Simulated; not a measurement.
Gas-phase electronic energies from the program, PBE0-D4/def2-TZVP geometries. CCSD(T)/CBS is the MP2 limit (def2-TZVPP, def2-QZVPP) plus CCSD(T) − MP2 in def2-TZVPP, frozen cores. This one scheme is used for every species. Each species was taken in one conformer, which may not be the lowest.

`C=C[Si](N)(F)Cl` + H₂ → `C=C[SiH](F)Cl` + NH₃  (hydrogenolysis of the Si–N bond)

`C=C[Si](N)(F)Cl`:

```xyz
11

C     1.549    0.090   -0.992
C     1.170   -0.297    0.224
Si   -0.534   -0.008    0.851
N    -1.611    0.349   -0.408
F    -0.612    1.231    1.848
Cl   -1.051   -1.642    1.990
H     2.553   -0.087   -1.366
H     0.866    0.606   -1.660
H     1.886   -0.811    0.861
H    -2.437    0.890   -0.208
H    -1.780   -0.322   -1.139
```

H₂:

Z-matrix (Å, degrees):
```
H
H 1 0.746
```

`C=C[SiH](F)Cl`:

```xyz
9

C     0.445   -0.709    1.321
C     0.543    0.284    0.441
Si   -0.477    0.275   -1.087
F     0.449    0.278   -2.382
Cl   -1.631    1.958   -1.193
H    -0.226   -1.549    1.164
H     1.026   -0.730    2.239
H     1.225    1.107    0.641
H    -1.353   -0.913   -1.142
```

NH₃:

Cartesian coordinates in Å:
```
N 0.120 0.043 -0.251
H 0.776 -0.345 0.415
H -0.236 0.903 0.148
H -0.659 -0.601 -0.312
```

```tsv
species	CCSD(T)/CBS(def2) energy (Eh)
`C=C[Si](N)(F)Cl`	-982.61807
H₂	-1.17544
`C=C[SiH](F)Cl`	-927.26522
NH₃	-56.50880
```

**Question.** Work out ΔE.

**Answer.** ΔE = (-927.26522) + (-56.50880) − (-982.61807) − (-1.17544) = 0.01949 Eh = +51.2 kJ/mol.

**Question.** What do rigid-rotor, harmonic-oscillator terms from PBE0-D4/def2-TZVP frequencies (298.15 K, 1 bar) make of the CCSD(T)/CBS value? (Estimate.)

**Answer.** Computed: ΔZPE = +16.8 kJ/mol, ΔH = +64.7 kJ/mol, ΔS = 31 J/(mol·K), ΔG = +55.5 kJ/mol.

Largest T1 diagnostic among the species: 0.011.

In def2-TZVPP, CCSD(T) changes the Hartree–Fock value by +12.5 kJ/mol (the triples alone add +3.1 kJ/mol) and MP2 changes it by +18.4 kJ/mol. At CCSD(T), def2-SVP lies −8.5 kJ/mol from the extrapolated value and def2-TZVPP −1.4 kJ/mol. Leaving LDA and LC-ωPBE aside and taking each functional with its dispersion term where it has one, the values, not all of them listed here, spread over 9.2 kJ/mol, from B2PLYP to r2SCAN-D4. LDA lies +13.3 kJ/mol from PBE without D4.

Wall-clock times of runs on species here (2 to 11 atoms): PBE0-D4/def2-TZVPP single point (4 runs), 0.05 to 3.9 s each on 2 to 4 threads; LC-wPBE/def2-TZVPP single point (3 runs), 0.75 to 3.1 s each on 2 to 4 threads; r2SCAN-D4/def2-TZVPP single point (4 runs), 0.2 to 5.5 s each on 2 to 4 threads; PBE0-D4/def2-TZVP relaxation (4 runs), 0.15 to 47 s each on 2 to 4 threads; MP2/def2-QZVPP single point (2 runs), 12 to 28 s each on 4 threads; PBE0-D4/def2-TZVP vibrational analysis (4 runs), 0.15 s to 3.2 min each on 2 to 4 threads. They ran on various AMD EPYC and Arm Neoverse processors (where recorded). Some hosts were shared, and the program was a development build.
